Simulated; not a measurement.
Reaction (formal exchange of groups at the Se–C bond): `C[Se][SiH3]` + `C#C` → `C#C[Se][SiH3]` + CH₄

Gas-phase electronic energies from the program, PBE0-D4/def2-TZVP geometries. CCSD(T)/CBS is the MP2 limit (def2-TZVPP, def2-QZVPP) plus CCSD(T) − MP2 in def2-TZVPP, frozen cores. This one scheme is used for every species. DFT in def2-TZVPP. For Se outer-core shells are correlated without core-valence functions, which leaves a few kJ/mol of doubt a bond. Scalar relativity is left out up to krypton.

`C[Se][SiH3]`:

Cartesian coordinates in Å:
```
C 0.166 0.113 1.591
Se 0.190 -1.384 0.329
Si -0.156 -0.153 -1.542
H 0.972 0.808 1.367
H 0.319 -0.316 2.579
H -0.797 0.618 1.558
H -0.174 -1.109 -2.677
H 0.930 0.845 -1.734
H -1.449 0.578 -1.471
```

`C#C`:

Cartesian coordinates in Å:
```
C 0.524 0.275 -0.092
C -0.524 -0.275 0.092
H 1.455 0.764 -0.255
H -1.455 -0.764 0.255
```

`C#C[Se][SiH3]`:

Cartesian coordinates in Å:
```
C -1.431 -1.922 -0.243
C -0.732 -1.259 0.479
Se 0.318 -0.279 1.606
Si 0.878 1.252 -0.009
H -2.049 -2.510 -0.880
H 1.583 0.574 -1.122
H -0.342 1.929 -0.506
H 1.775 2.215 0.676
```

CH₄:

```xyz
5

C     0.000    0.000    0.000
H    -0.586    0.407    0.824
H     0.836   -0.575    0.398
H     0.380    0.816   -0.613
H    -0.630   -0.648   -0.608
```

| species | r2SCAN0 energy (Eh) |
| --- | --- |
| `C[Se][SiH3]` | -2732.72197 |
| `C#C` | -77.29650 |
| `C#C[Se][SiH3]` | -2769.52820 |
| CH₄ | -40.49834 |

**Question.** Work out ΔE.

**Answer.** ΔE = (-2769.52820) + (-40.49834) − (-2732.72197) − (-77.29650) = -0.00807 Eh = -21.2 kJ/mol. CCSD(T)/CBS gives -15.7 kJ/mol.

**Question.** What do rigid-rotor, harmonic-oscillator terms from PBE0-D4/def2-TZVP frequencies (298.15 K, 1 bar) make of the CCSD(T)/CBS value? (Best estimate.)

**Answer.** Computed: ΔZPE = -1.6 kJ/mol, ΔH = -16.3 kJ/mol, ΔS = -6 J/(mol·K), ΔG = -14.6 kJ/mol.

Largest T1 diagnostic among the species: 0.013.

Leaving LDA and LC-ωPBE aside and taking each functional with its dispersion term where it has one, the values, not all of them listed here, spread over 8.4 kJ/mol, from B97M-V to ωB97M-V. In def2-TZVPP, CCSD(T) changes the Hartree–Fock value by −6.2 kJ/mol (the triples alone add −2.0 kJ/mol) and MP2 changes it by −12.2 kJ/mol. At CCSD(T), def2-SVP lies −6.8 kJ/mol from the extrapolated value and def2-TZVPP −2.7 kJ/mol.

Wall times of runs on species here (4 to 9 atoms): PBE0-D4/def2-TZVPP single point (4 runs), 0.25 to 7 s each; LC-wPBE/def2-TZVPP single point, 3 s; wB97M-V/def2-TZVPP single point (4 runs), 0.9 to 26 s each; CCSD(T)/def2-QZVPP single point (2 runs), 4.8 to 10 s each; MP2/def2-QZVPP single point (2 runs), 21 to 42 s each; PBE0-D4/def2-TZVP vibrational analysis (4 runs), 1.7 s to 4 min each. They ran on 2 threads of Arm Neoverse V2 (where recorded). Some hosts were shared, so the times are rough. The program was a development build.
